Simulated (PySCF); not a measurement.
CH3Cl2NSi2, SMILES Cl[Si]1(Cl)N=C[SiH2]1. Heavy atoms are numbered as in [Cl:1][Si:2]1([Cl:3])[N:4]=[CH:5][SiH2:6]1. Hydrogens are named by the atom that carries them.

Geometry optimised at B3LYP-D3(BJ)/def2-SVP. The structure was generated by enumeration, and PubChem lists no compound with its InChIKey, so it may never have been made.

Level of theory: M06-2X/def2-TZVP in PySCF.

ESP charges are fitted to the potential on shells at 1.4 to 2.0 van der Waals radii. Atomic charges (e), one atom of each kind:

```
atom        Mulliken  Löwdin  ESP fit  meta-Löwdin
----------  --------  ------  -------  -----------
Cl1            -0.19    0.24    -0.09        -0.28
Si2             0.49   -0.46     0.28         0.84
N4             -0.23   -0.01    -0.42        -0.45
C5 (CH)        -0.11   -0.32     0.20        -0.14
Si6 (SiH2)      0.08     ___     0.05         0.31
H on C5         0.14     ___     0.07         0.12
H on Si6        0.01     ___     0.00        -0.06
```

### Question
Fill in the missing entries. (An estimate is asked for; the answer gives what the named calculation found.)

### Answer

- Si6 (SiH2), Löwdin: 0.24
- H on C5, Löwdin: 0.12
- H on Si6, Löwdin: -0.02

Computed Mayer and Wiberg (Löwdin basis) orders of the bonds:
```tsv
bond	Mayer	Wiberg
Cl1–Si2	1.18	1.83
Si2–Cl3	1.18	1.83
Si2–N4	1.01	1.19
N4–C5	1.81	2.30
Si2–Si6	0.94	1.01
C5–Si6	0.88	1.09
```
